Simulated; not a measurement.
The numbers below are computed, except where a source is named.
Species: I3+. Configuration: [Kr] 4d10 5s2 5p2. Level of theory: Dirac Kohn-Sham, HCTH/407, spin-unpolarised, spherical densities, finite nucleus; open shells fill j = l - 1/2 first; Fermi nuclear charge, rms radius 4.75 fm (a radial shooting solver on a logarithmic mesh with Libxc functionals).

Unscreened Slater integrals over Kohn-Sham orbitals (eV). Large and small components are both included. Empty in this configuration: 5p3/2.

| integral | value |
|---|---|
| F0(5p1/2,5p1/2) | 11.872 |
| F0(5p1/2,5s1/2) | 12.554 |
| G1(5p1/2,5s1/2) | 8.5595 |
| F0(5p1/2,4d5/2) | 14.701 |
| G3(5p1/2,4d5/2) | 1.3378 |
| F0(5p1/2,4d3/2) | 14.724 |
| G1(5p1/2,4d3/2) | 1.4042 |
| F0(5p1/2,5p3/2) | 11.668 |
| G2(5p1/2,5p3/2) | 6.3191 |
| F0(5s1/2,5s1/2) | 13.409 |
| F0(5s1/2,4d5/2) | 16.297 |
| G2(5s1/2,4d5/2) | 2.0678 |
| F0(5s1/2,4d3/2) | 16.327 |
| G2(5s1/2,4d3/2) | 2.0028 |
| F0(5s1/2,5p3/2) | 12.302 |
| G1(5s1/2,5p3/2) | 8.1689 |
| F0(4d5/2,4d5/2) | 26.808 |
| F2(4d5/2,4d5/2) | 13.590 |
| F4(4d5/2,4d5/2) | 9.0258 |
| F0(4d5/2,4d3/2) | 26.967 |
| F2(4d5/2,4d3/2) | 13.667 |
| G2(4d5/2,4d3/2) | 13.653 |
| G4(4d5/2,4d3/2) | 9.0687 |
| F0(4d5/2,5p3/2) | 14.269 |
| F2(4d5/2,5p3/2) | 4.0992 |
| G1(4d5/2,5p3/2) | 1.2753 |
| G3(4d5/2,5p3/2) | 1.2015 |
| F0(4d3/2,4d3/2) | 27.129 |
| F2(4d3/2,4d3/2) | 13.748 |
| F0(4d3/2,5p3/2) | 14.290 |
| F2(4d3/2,5p3/2) | 4.0529 |
| G1(4d3/2,5p3/2) | 1.2362 |
| G3(4d3/2,5p3/2) | 1.1720 |
| F0(5p3/2,5p3/2) | 11.477 |
| F2(5p3/2,5p3/2) | 6.2429 |

Cost: the calculation behind this took 0.22 s (wall time) on one thread (processor not recorded).
